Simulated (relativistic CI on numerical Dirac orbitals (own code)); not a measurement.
## Level scheme of Rf78+

Calculated at this level of theory: Dirac-Coulomb-Breit CI, orbitals from a KLI potential per configuration, QED by a radiative potential, unscaled Slater integrals (own radial code, finite nucleus).

Configurations in the expansion (outside the closed core [Ne]): 3s2 3p6 3d8, 3s2 3p5 3d9, 3s2 3p4 3d10, 3s 3p6 3d9, 3p6 3d10, 3s 3p5 3d10, 3s2 3p6 3d7 4s, 3s2 3p6 3d7 4p, 3s2 3p4 3d9 4s, 3s2 3p6 3d7 4d, 3s2 3p5 3d8 4s, 3s2 3p6 3d7 4f, 3s2 3p4 3d9 4p, 3s2 3p6 3d6 4s2, 3s2 3p5 3d8 4p, 3s2 3p4 3d9 4d. Levels of other configurations are missing.

The lowest level is 3s2 3p6 3d8 3F_4, with 83 % of that term; Hund's rules for 3s2 3p6 3d8 give 3F with J = 4, in agreement.

```csv
No.,Configuration,Term,J,E (eV),%,Lifetime (s)
1,3s2 3p6 3d8,3F,4,0.00,83,
2,3s2 3p6 3d8,1D,2,14.80,48,6.96e+00
3,3s2 3p6 3d8,1S,0,48.50,56,2.73e-02
4,3s2 3p6 3d8,3F,3,337.17,100,2.21e-09
5,3s2 3p6 3d8,3P,2,352.50,51,3.89e-09
6,3s2 3p6 3d8,1G,4,358.26,83,8.78e-09
7,3s2 3p6 3d8,3P,1,362.06,100,3.00e-09
8,3s2 3p6 3d8,3F,2,685.46,65,1.50e-09
9,3s2 3p6 3d8,3P,0,724.47,57,1.35e-09
10,3s2 3p5 3d9,3F°,4,915.35,100,4.60e-13
11,3s2 3p5 3d9,1D°,2,931.40,49,2.06e-13
12,3s2 3p5 3d9,3D°,3,956.31,74,1.05e-13
13,3s2 3p5 3d9,1P°,1,974.09,58,1.44e-13
14,3s2 3p5 3d9,3D°,2,1275.56,54,1.54e-13
15,3s2 3p5 3d9,3P°,0,1289.19,100,1.64e-13
16,3s2 3p5 3d9,3F°,3,1289.59,54,1.55e-13
17,3s2 3p5 3d9,3P°,1,1289.97,51,1.50e-13
18,3s2 3p4 3d10,3P,2,1882.37,67,7.46e-14
19,3s2 3p4 3d10,1S,0,1915.50,66,7.11e-14
20,3s2 3p5 3d9,3P°,2,2753.95,48,9.63e-15
21,3s2 3p5 3d9,3F°,3,2762.80,42,9.16e-15
22,3s2 3p5 3d9,3F°,2,3065.35,74,1.97e-14
23,3s2 3p5 3d9,3D°,1,3120.16,49,8.10e-15
24,3s 3p6 3d9,3D,3,3166.26,100,8.44e-15
25,3s 3p6 3d9,1D,2,3186.06,55,8.51e-15
26,3s 3p6 3d9,3D,1,3509.03,100,8.62e-15
27,3s 3p6 3d9,3D,2,3516.70,55,1.01e-14
28,3d7(4F) 4s,5F,5,3610.44,52,2.33e-11
29,3d7(4F) 4s,3F,4,3616.44,42,4.98e-12
30,3d7(2P) 4s,3P,2,3634.23,51,9.36e-12
```

Energies count from the lowest computed level; ° marks odd parity; lifetimes are radiative, by E1, M1, E2, M2 decay to levels of this space only. Percentages are summed over parent terms; the parents shown are those of the largest component, closed shells are left out there.

The mean weight of the leading LS term, summed over parents, in these 30 levels is 66 %, and that of the leading jj configuration (from the same eigenvectors) 100 %, so jj coupling describes them better and the LS labels are nominal.

At this charge energies of transitions that change n are usually good to better than 1 %, and those within a shell (Δn = 0) to a few per cent.

LS names give the leading component of a level, which can be under half, so a name can repeat, a term be missing and a line seem to break the LS rules.

Timing: the calculation behind this needed 1.2 s (wall time) on one thread (processor not recorded).
